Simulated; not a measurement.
Compare A (`OC[SiH](F)S`) with its isomer B (`OC(F)[SiH2]S`).

Calculated with an electronic-structure code (gas phase, PBE0-D4/def2-TZVP geometries, no zero-point term in ΔE). CCSD(T)/CBS adds triple-zeta CCSD(T) − MP2 to the extrapolated MP2 energy (def2 sets, frozen cores). Functionals use def2-TZVPP. B3LYP here is the variant with VWN-RPA as its local correlation; programs differ in this. Each species was taken in one conformer, which may not be the lowest.

**Question.** Which isomer does CCSD(T)/CBS put lower? Give the gap. (Estimate.)

**Answer.** Computed: A, by 195.5 kJ/mol.

**Question.** Give E(B) − E(A) in kJ/mol with B2PLYP, PBE0-D4, PBE-D4, r2SCAN-D4, CCSD/def2-TZVPP, CCSD(T)/def2-TZVPP, B3LYP. (An estimate is asked.)

**Answer.** The program gave: B2PLYP 191.4, PBE0-D4 181.1, PBE-D4 173.1, r2SCAN-D4 185.5, CCSD/def2-TZVPP 193.4, CCSD(T)/def2-TZVPP 190.6, B3LYP 185.7. None reverses the order clearly.

Largest T1 diagnostic: 0.012.

From PBE to PBE0 (25 % exact exchange), in def2-TZVPP and without D4, E(B) − E(A) moves by +7.9 kJ/mol.

Wall times of runs on species here (10 atoms): PBE-D4/def2-TZVPP single point (2 runs), 2 to 2.3 s each; CCSD(T)/def2-TZVPP single point (2 runs), 2.1 to 2.3 min each. They ran on 4 threads of Arm Neoverse V2. The hosts were shared, and the program was a development build.
